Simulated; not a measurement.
Gas-phase reaction R1 → P1 + P2, each structure at its B3LYP-D3(BJ)/def2-SVP stationary point, reached from a drawn start (curvature not checked).
P1, C6H19N4Ta (SMILES C[N](C)[Ta]([NH])([N](C)C)[N](C)C) (charge 0, multiplicity 1):
```xyz
30

Ta    -0.08005     0.58893     0.43448
N     -1.65584     0.48268    -0.82552
C     -2.91038     1.20533    -0.74471
C     -1.56813    -0.34198    -2.01526
N      1.63380     0.77756    -0.61871
C      2.44951     1.96476    -0.78566
C      2.21709    -0.38798    -1.25448
N     -0.00384    -1.06996     1.58513
C      0.18384    -1.15004     3.02071
C     -0.22484    -2.37049     0.98280
N     -0.27485     2.01828     1.48851
H     -3.05848     1.86418    -1.62496
H     -3.77579     0.51262    -0.70853
H     -2.93632     1.83070     0.15762
H     -0.59777    -0.86372    -2.07614
H     -2.35925    -1.11887    -2.04088
H     -1.66517     0.25945    -2.94198
H      3.46623     1.82284    -0.36499
H      2.57470     2.22366    -1.85682
H      1.98771     2.82278    -0.27929
H      2.32240    -0.25367    -2.35037
H      1.59931    -1.28820    -1.09489
H      3.22447    -0.61711    -0.85122
H     -0.69263    -1.61086     3.52100
H      0.33127    -0.14823     3.44560
H      1.06766    -1.76768     3.28049
H      0.64064    -3.04834     1.12969
H     -1.11627    -2.87552     1.40735
H     -0.39401    -2.28996    -0.10460
H     -0.38522     2.82873     2.08563
```
P2: C2H7N (SMILES CNC), charge 0, multiplicity 1.
R1: C8H26N5Ta (SMILES C[N](C)[Ta]([NH2])([N](C)C)([N](C)C)[N](C)C), charge 0, multiplicity 1.

P less R. No zero-point or thermal terms; singlets are restricted closed shells; no spin–orbit coupling. One arrangement of each flexible species, with no search for the lowest. The spin states of the d-block species are the ones drawn and need not be the lowest.

Run with an electronic-structure code (Gaussian basis) for Hartree–Fock, density functionals and correlated methods. All values are computed, each at the level named. Elements past Kr take the def2 small-core potentials, without spin–orbit coupling.

Total energies in hartree:

| structure | PBE/def2-TZVPP | PBE0/def2-TZVPP | wB97M-V/def2-TZVPP |
|---|---|---|---|
| P1 | -515.825166 | -515.823333 | -516.075015 |
| P2 | -135.029391 | -135.049063 | -135.135218 |
| R1 | -650.873114 | -650.891635 | -651.241636 |

Q: Work out the reaction energy at each level in kcal/mol (1 hartree = 627.50947 kcal/mol), and say how far PBE/def2-TZVPP lies from wB97M-V/def2-TZVPP.

A: 
- PBE/def2-TZVPP: (-515.825166) + (-135.029391) − (-650.873114) = 0.018557 hartree = 11.64 kcal/mol
- PBE0/def2-TZVPP: (-515.823333) + (-135.049063) − (-650.891635) = 0.019239 hartree = 12.07 kcal/mol
- wB97M-V/def2-TZVPP: (-516.075015) + (-135.135218) − (-651.241636) = 0.031403 hartree = 19.71 kcal/mol
PBE/def2-TZVPP less wB97M-V/def2-TZVPP: -8.07 kcal/mol. wB97M-V/def2-TZVPP is the level counted from, a functional with errors of its own; no coupled-cluster or measured value stands here.

The program is an electronic-structure code.
